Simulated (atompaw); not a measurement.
Before and after: PAW (atompaw) potential for nobelium

atompaw 4.2.0.5 input, output lines left out:

```
No 102
GGA-PBESOL scalarrelativistic loggrid 2001 logderivrange -7 5 301
7 7 6 5 0 0
7 0 1
7 1 1
6 2 0
0 0 0
c
c
c
c
c
v
v
c
c
c
c
v
v
c
c
c
v
c
v
3
3.00 2.40 2.45 1.75
n
n
y
1
n
y
0.35
n
custom polynom vanderbiltortho besselshape
4 0 vpsmatchnc
2.15
3.00
1.85
3.00
3.00
3.00
1.60
1.60
```

Change: augmentation besselshape compensation charge, radius 2.40 bohr; PAW radius 3.00 bohr; waves and projectors: custom rrkj gramschmidtortho.

Cutoffs: the cutoffs (Ry, on a coarse ladder) from which the occupation-weighted sum of valence levels, in a spherical-Bessel basis at the reference potential, stays within 10 and 1 mRy of its value at 400 Ry; they do not see the model core or the augmentation charge, which bear on the density cutoff.

Problem. What does the change do?

Solution. The potential gets softer (80 Ry and 140 Ry → 80 Ry and 120 Ry); neither file shows a bound ghost.

```tsv
quantity	base	changed
cutoff, loose	80 Ry	80 Ry
cutoff, tight	140 Ry	120 Ry
loose cutoff by channel (10 mRy a level)	s 10 Ry, p 15 Ry, f 45 Ry	s 10 Ry, p 18 Ry, f 50 Ry
bound ghosts	none	none
s: phases at 3.00 bohr within 0.05 rad from the reference energy up to (Ry; the scan ends near 5)	0.7	0.4
p: phases at 3.00 bohr within 0.05 rad from the reference energy up to (Ry; the scan ends near 5)	0.5	0.4
d: phases at 3.00 bohr within 0.05 rad from the reference energy up to (Ry; the scan ends near 5)	2.9	2.7
f: phases at 3.00 bohr within 0.05 rad from the reference energy up to (Ry; the scan ends near 5)	to the end of the scan	to the end of the scan
lowest overlap eigenvalue by channel	s 0.39, p 0.52, d 0.91, f 0.98	s 0.28, p 0.47, d 0.34, f 1.00
```

 The cutoffs see the waves, projectors and local potential, not the compensation charge or the core.

Time and hardware: of two timed runs behind this, the shorter took 29 s of wall time and the longer 30 s, on one thread (processor not recorded).
